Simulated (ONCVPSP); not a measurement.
**Debugging a pseudopotential input (Ge, ONCVPSP 4.0.1)**

Command:

```bash
oncvpsp.x < Ge.dat > Ge.out
```

Input:

```
# ATOM AND REFERENCE CONFIGURATION
# atsym  z   nc   nv     iexc    psfile
  Ge 32.00    5    3        3      upf
#
#   n    l    f
    1    0    2.00
    2    0    2.00
    2    1    6.00
    3    0    2.00
    3    1    6.00
    3    2   10.00
    4    0    2.00
    4    1    2.00
#
# PSEUDOPOTENTIAL AND OPTIMIZATION
# lmax
    2
#
#   l,   rc,      ep,       ncon, nbas, qcut
    0    1.85    0.00    5    8    3.20
    1    2.40    0.00    5    9    3.60
    2    1.25    0.00    5   10   13.70
#
# LOCAL POTENTIAL
# lloc, lpopt,  rc(5),   dvloc0
    2    5    1.25    0.00
#
# VANDERBILT-KLEINMAN-BYLANDER PROJECTORs
# l, nproj, debl
    0    2    3.60
    1    2    3.70
    2    0    1.60
#
# MODEL CORE CHARGE
# icmod, fcfact, rcfact
    5    0.70    0.00
#
# LOG DERIVATIVE ANALYSIS
# epsh1, epsh2, depsh
   -3.00    5.00    0.02
#
# OUTPUT GRID
# rlmax, drl
    6.00    0.01
#
# TEST CONFIGURATIONS
# ncnf
    4
# nvcnf
#   n    l    f
    3
    3    2   10.00
    4    0    2.00
    4    1    1.00
#
    3
    3    2   10.00
    4    0    2.00
    4    1    0.00
#
    3
    3    2   10.00
    4    0    1.00
    4    1    0.00
#
    3
    3    2   10.00
    4    0    1.00
    4    1    2.00
#
```

This is an input that runs to its end, with one change: model core set to icmod 5, fcfact 0.70, rcfact 0.00. The unchanged file is no sound one. Note: ghosts flagged at negative energy: s at -182.6 eV; GHOST(+) flagged for p at 34.0 eV. A true bound ghost makes a file unfit for plane-wave use.

Problem. How does the run end?

Solution. The program refuses the input: "test_data: must have 0<= icmod <=4".

```
ONCVPSP  (Optimized Norm-Conservinng Vanderbilt PSeudopotential)
scalar-relativistic version 4.0.1

test_data: must have 0<= icmod <=4
ERROR: test_data found   1 ERROR; stopping
```
